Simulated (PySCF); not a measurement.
**Computed spin Hamiltonian**

Compound: C7H9O (doublet state).
Geometry (GFN2-xTB, Å), atoms numbered from 1 in this order:
```xyz
17
C7H9O angstrom
C      2.911    0.449    0.956
C      1.818    0.085    0.227
C      1.672   -0.169   -1.156
C      0.336   -0.507   -1.359
C     -0.285   -0.456   -0.131
C     -1.703   -0.677    0.256
C     -2.476    0.646    0.310
O      0.598   -0.099    0.828
H      3.857    0.587    0.473
H      2.841    0.604    2.015
H      2.454   -0.105   -1.885
H     -0.133   -0.765   -2.288
H     -2.170   -1.344   -0.471
H     -1.733   -1.150    1.240
H     -2.475    1.125   -0.666
H     -2.015    1.320    1.028
H     -3.505    0.467    0.610
```

The hyperfine couplings belong to this conformer and change with its torsions.

The species is `CCc1oc([CH2])cc1` [radical].

Theory: PySCF, UKS B3LYP, pcH-1 on C H O, non-relativistic, mean-field spin-orbit, GIAO. Geometry: GFN2-xTB, one conformer, isolated molecule. Couplings are sensitive to structure, and on GFN2-xTB geometries they can be far from those on DFT ones. The SCF solution wasn't tested for stability. ⟨S²⟩ is 0.776 where a pure state has 0.75.

```json
{"g1, g2, g3": "2.00215, 2.00268, 2.00325", "g_iso": "2.00270", "Form of g": "rhombic: the two nearest values differ by 48 % of g3 − g1", "⟨S²⟩": "0.7756 (exact 0.7500)", "α and β electrons": "30, 29", "Total energy": "-347.36078 Eh"}
```

Hyperfine couplings atom by atom, in MHz; T1 to T3 are the principal values of the dipolar part; ρ(0) is the spin density at the nucleus:

| atom | isotope | a_iso | T1 | T2 | T3 | Mulliken spin population | ρ(0) (bohr⁻³) |
| --- | --- | --- | --- | --- | --- | --- | --- |
| C1 | 13C | 48.5 | -47.8 | -46.8 | 94.5 | 0.63 | 0.0431 |
| C2 | 13C | -41.3 | -22.9 | 9.1 | 13.8 | -0.19 | -0.0368 |
| C3 | 13C | 34.9 | -31.6 | -31.4 | 63.0 | 0.39 | 0.0311 |
| C4 | 13C | -25.6 | -13.1 | 6.1 | 7.0 | -0.13 | -0.0227 |
| C5 | 13C | 32.6 | -30.6 | -29.2 | 59.9 | 0.33 | 0.0290 |
| C6 | 13C | -11.8 | -0.8 | 0.1 | 0.6 | -0.02 | -0.0105 |
| C7 | 13C | 30.9 | -2.0 | -1.9 | 3.9 | 0.02 | 0.0275 |
| O8 | 17O | -3.3 | -12.6 | 5.3 | 7.3 | 0.02 | 0.0054 |
| H9 | 1H | -37.3 | -21.6 | -0.7 | 22.3 | -0.03 | -0.0083 |
| H10 | 1H | -38.2 | -22.6 | -0.2 | 22.8 | -0.03 | -0.0085 |
| H11 | 1H | -26.4 | -14.2 | -1.1 | 15.4 | -0.02 | -0.0059 |
| H12 | 1H | 4.7 | -2.9 | 0.5 | 2.5 | 0.00 | 0.0010 |
| H13 | 1H | 8.2 | -2.2 | -1.8 | 4.0 | 0.00 | 0.0018 |
| H14 | 1H | 15.7 | -2.0 | -1.8 | 3.7 | 0.01 | 0.0035 |
| H15 | 1H | -1.2 | -2.2 | -0.8 | 3.0 | 0.00 | -0.0003 |
| H16 | 1H | -1.5 | -2.1 | -0.5 | 2.6 | 0.00 | -0.0003 |
| H17 | 1H | 5.0 | -1.4 | -0.8 | 2.2 | 0.00 | 0.0011 |

Largest spin populations (Mulliken): C1 (+0.63), C3 (+0.39), C5 (+0.33) and C2 (-0.19). Three atoms exceed +0.15. The angles at C1 add up to 360.0°, so it is planar.

Axes: g2 points within 3° of the C5–O8 bond and g3 points within 2° of the C3–H11 bond.

Under fast tumbling the dipolar parts average out, and these isotropic splittings remain: 1 × 1H (H10, I = 1/2, 2 lines) with 1.36 mT, 1 × 1H (H9, I = 1/2, 2 lines) with 1.33 mT, 1 × 1H (H11, I = 1/2, 2 lines) with 0.94 mT, 2 × 1H (H13/H14, I = 1/2, 3 lines) with 0.43 mT and 1 × 1H (H12, I = 1/2, 2 lines) with 0.17 mT.

Means are taken over nuclei equivalent by connectivity, which assumes that they swap fast. H9 and H10 aren't averaged: C1 is flat or nearly so (angle sum 360°), and its turn about the short C1–C2 bond (1.36 Å) is taken as slow. The 1H value of +11.9 MHz is a mean of couplings from 8.2 to 15.7 MHz in this one geometry, not an average over conformers.

The 13C coupling of C1 (48.5 MHz) shows only in satellite lines or after enrichment, since that isotope makes up about 1.07 % of natural carbon.

β density exceeds α density at some nuclei, such as C2 (-0.0368), C4 (-0.0227) and C6 (-0.0105), spin density in bohr⁻³. In a single determinant that takes different orbitals for the two spins, that is spin polarisation.

The PySCF run behind this (17 atoms in its input) needed 59 s of wall time on one thread of Arm Neoverse V2, with a peak memory of 0.97 GiB. The host was shared with other jobs, which can slow a run.
